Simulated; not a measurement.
`BCCO` + `C[S][Ga]([Cl])[Cl]` → `CBCCO` + `[SH][Ga]([Cl])[Cl]`  (redistribution)

Computed with an electronic-structure code on PBE0-D4/def2-TZVP structures; ΔE is electronic, products minus reactants. CCSD(T)/CBS adds triple-zeta CCSD(T) − MP2 to the extrapolated MP2 energy (def2 sets, frozen cores). DFT in def2-TZVPP. B3LYP here is the variant with VWN-RPA as its local correlation; programs differ in this. For Ga outer-core shells are correlated without core-valence functions, which leaves a few kJ/mol of doubt a bond. Scalar relativity is left out up to krypton. Each species was taken in one conformer, which may not be the lowest.

`BCCO`:

```xyz
11

B     1.047   -1.311   -0.357
C     0.071   -0.118   -0.525
C    -0.452    0.548    0.731
O    -1.508    1.457    0.494
H     1.196   -1.854    0.702
H     1.632   -1.745   -1.307
H    -0.778   -0.573   -1.071
H     0.470    0.619   -1.236
H     0.373    1.042    1.264
H    -0.860   -0.205    1.409
H    -1.190    2.140   -0.102
```

`C[S][Ga]([Cl])[Cl]`:

Cartesian coordinates in Å:
```
C 0.241 1.293 -0.596
S -1.002 0.685 0.588
Ga -0.424 -1.396 0.774
Cl -1.485 -2.731 2.039
Cl 1.240 -2.169 -0.315
H 0.167 0.774 -1.549
H 1.248 1.195 -0.197
H 0.016 2.349 -0.744
```

`CBCCO`:

Z-matrix (Å, degrees):
```
C
B 1 1.558
H 1 1.102 2 105.9
H 1 1.091 2 116.3 3 -118.9
H 1 1.094 2 112.5 3 113.7
C 2 1.563 1 125.4 3 103.4
H 2 1.203 1 117.9 3 -73.7
C 6 1.514 2 118.4 1 4.6
H 6 1.102 2 107.2 1 130.3
H 6 1.101 2 106.7 1 -119.4
O 8 1.414 6 113.6 2 -174.1
H 8 1.093 6 110.3 2 -56.1
H 8 1.100 6 110.0 2 61.4
H 11 0.961 8 108.1 6 -55.0
```

`[SH][Ga]([Cl])[Cl]`:

```xyz
5

S     0.972    0.111   -1.450
Ga   -0.477   -0.135    0.153
Cl   -2.431   -0.841   -0.273
Cl    0.016    0.319    2.171
H     1.919    0.546   -0.600
```

```json
{"level": "B97M-V", "ΔE (kcal/mol)": "-17.5", "difference from CCSD(T)/CBS": "-2.3"}
{"level": "ωB97X-V", "ΔE (kcal/mol)": "-15.5", "difference from CCSD(T)/CBS": "-0.3"}
{"level": "B2PLYP", "ΔE (kcal/mol)": "-15.5", "difference from CCSD(T)/CBS": "-0.3"}
{"level": "BLYP", "ΔE (kcal/mol)": "-15.1", "difference from CCSD(T)/CBS": "0.1"}
{"level": "r2SCAN", "ΔE (kcal/mol)": "-16.4", "difference from CCSD(T)/CBS": "-1.2"}
{"level": "B3LYP", "ΔE (kcal/mol)": "-15.6", "difference from CCSD(T)/CBS": "-0.4"}
{"level": "r2SCAN0", "ΔE (kcal/mol)": "-16.6", "difference from CCSD(T)/CBS": "-1.4"}
{"level": "BHLYP", "ΔE (kcal/mol)": "-15.9", "difference from CCSD(T)/CBS": "-0.7"}
{"level": "CAM-B3LYP", "ΔE (kcal/mol)": "-16.3", "difference from CCSD(T)/CBS": "-1.1"}
{"level": "HF/def2-SVP", "ΔE (kcal/mol)": "-16.9", "difference from CCSD(T)/CBS": "-1.7"}
{"level": "CCSD/def2-SVP", "ΔE (kcal/mol)": "-17.7", "difference from CCSD(T)/CBS": "-2.5"}
{"level": "HF/def2-TZVPP", "ΔE (kcal/mol)": "-14.9", "difference from CCSD(T)/CBS": "0.3"}
{"level": "MP2/def2-TZVPP", "ΔE (kcal/mol)": "-15.5", "difference from CCSD(T)/CBS": "-0.3"}
{"level": "CCSD/def2-TZVPP", "ΔE (kcal/mol)": "-16.1", "difference from CCSD(T)/CBS": "-0.9"}
{"level": "CCSD(T)/def2-TZVPP", "ΔE (kcal/mol)": "-15.8", "difference from CCSD(T)/CBS": "-0.6"}
{"level": "HF/def2-QZVPP", "ΔE (kcal/mol)": "-14.9", "difference from CCSD(T)/CBS": "0.3"}
{"level": "CCSD(T)/CBS", "ΔE (kcal/mol)": "-15.2", "difference from CCSD(T)/CBS": "0"}
```

Largest T1 diagnostic among the species: 0.011.

Leaving LDA and LC-ωPBE aside and taking each functional with its dispersion term where it has one, the values, not all of them listed here, spread over 3.1 kcal/mol, from B97M-V to BLYP-D4. LDA lies −2.0 kcal/mol from PBE without D4. From BLYP to BHLYP (50 % exact exchange), in def2-TZVPP and without D4, ΔE moves by −0.8 kcal/mol.

CCSD(T)/CBS has its own doubt, a few kJ/mol and more with outer-core shells, so smaller differences from it don't rank the levels.

Wall-clock times of runs on species here (5 to 14 atoms): BLYP-D4/def2-TZVPP single point (4 runs), 1.4 to 3.1 s each; PBE0-D4/def2-TZVPP single point (4 runs), 1.6 to 5.5 s each; wB97X-V/def2-TZVPP single point (4 runs), 4.2 to 13 s each; B97M-V/def2-TZVPP single point (4 runs), 4 to 14 s each; PBE0-D4/def2-TZVP relaxation (4 runs), 23 to 70 s each; PBE0-D4/def2-TZVP vibrational analysis (4 runs), 74 s to 3.1 min each. They ran on 2 to 4 threads of various AMD EPYC, Arm Neoverse and Intel Xeon processors (where recorded). Some hosts were shared with other jobs. The program was a development build.
